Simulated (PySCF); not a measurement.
Isomers of C5H11NO, one GFN2-xTB conformer each. Single-point energies are computed at PBE0/pcSseg-1 (PySCF, gas phase, no added dispersion term), electronic only.

**Question.** Rank them by PBE0/pcSseg-1 energy, lowest first (kJ/mol).
A. `[CH3:1][CH2:2][N:3]([CH:4]=[O:5])[CH2:6][CH3:7]` with C1–C2–N3–C4 95°, C2–N3–C4–O5 1°, C2–N3–C6–C7 -85°
B. `[CH3:1][CH2:2][CH2:3][CH2:4][C:5]([NH2:6])=[O:7]` with C1–C2–C3–C4 180°, C2–C3–C4–C5 180°, C3–C4–C5–N6 180°, C4–C5–N6–H 0° and 180°
C. `[CH3:1][O:2][C@H:3]1[CH2:4][C@@H:5]([NH2:6])[CH2:7]1` with C1–O2–C3–C4 -178°, C4–C5–N6–H 54° and 174°, O2–C3–C4–C5 130°, C3–C4–C5–N6 -133°, C4–C5–C7–C3 10°, O2–C3–C7–C5 -126°
D. `[CH3:1][C:2](=[O:3])[NH:4][CH:5]([CH3:6])[CH3:7]` with C1–C2–N4–C5 179°, C2–N4–C5–C6 124°
E. `[CH3:1][N:2]([CH3:3])[CH2:4][CH2:5][CH:6]=[O:7]` with C1–N2–C4–C5 162°, N2–C4–C5–C6 81°, C4–C5–C6–O7 -145°
F. `[CH3:1][N:2]1[CH2:3][CH2:4][O:5][CH2:6][CH2:7]1` with C1–N2–C3–C4 177°, N2–C3–C4–O5 59°, C3–C4–O5–C6 -58°, C4–O5–C6–C7 58°

**Answer.** B (0.0), D (1.9), A (44.3), F (137.7), E (163.2), C (195.9).

As drawn, the lowest has a C=O bond and a C(=O)–N unit, which the highest lacks; the highest has a four-membered ring, which the lowest lacks. Neighbours about 10 kJ/mol apart or less (CCCCC(N)=O and CC(=O)NC(C)C) can change places with a better method, another conformer or zero-point energy. GFN2-xTB itself gives, in the same order: 29.3, 0.0, 18.1, 48.5, 129.4, 133.6. GFN2-xTB puts CC(=O)NC(C)C lowest instead; measured from each level's own lowest isomer, the values differ by up to 89.2 kJ/mol (CN1CCOCC1: 48.5 against 137.7).

**Question.** Which frontier levels, dipoles and rotational constants go with these structures?

**Answer.** 
| SMILES | HOMO (eV, PBE0/pcSseg-1) | LUMO (eV) | dipole (D) | A, B, C (MHz) |
| --- | --- | --- | --- | --- |
| CCCCC(N)=O | -7.28 | 0.95 | 3.69 | 7795, 1070, 962.9 |
| CC(=O)NC(C)C | -7.16 | 1.01 | 3.73 | 4659, 1485, 1456 |
| CCN(C=O)CC | -6.99 | 0.83 | 4.11 | 3073, 2170, 1457 |
| CN1CCOCC1 | -6.33 | 1.57 | 1.40 | 4895, 2348, 1731 |
| CN(C)CCC=O | -6.42 | -0.61 | 3.25 | 5740, 1455, 1247 |
| CO[C@H]1C[C@@H](N)C1 | -6.53 | 1.38 | 2.12 | 6471, 1502, 1414 |

**Question.** As an exercise, what shares would exp(−E/RT) give at 298.15 K from these electronic energies alone (no entropy, no degeneracies)?

**Answer.** RT = 2.479 kJ/mol: CCCCC(N)=O 67.9 %, CC(=O)NC(C)C 32.1 %, CCN(C=O)CC under 0.1 %, CN1CCOCC1 under 0.1 %, CN(C)CCC=O under 0.1 %, CO[C@H]1C[C@@H](N)C1 under 0.1 %.

Timing: 6 timed runs behind this (PBE0/pcSseg-1 NMR shielding; inputs of 18 atoms) took 18 to 43 s of wall time each (median 29 s), on one thread (processor not recorded).
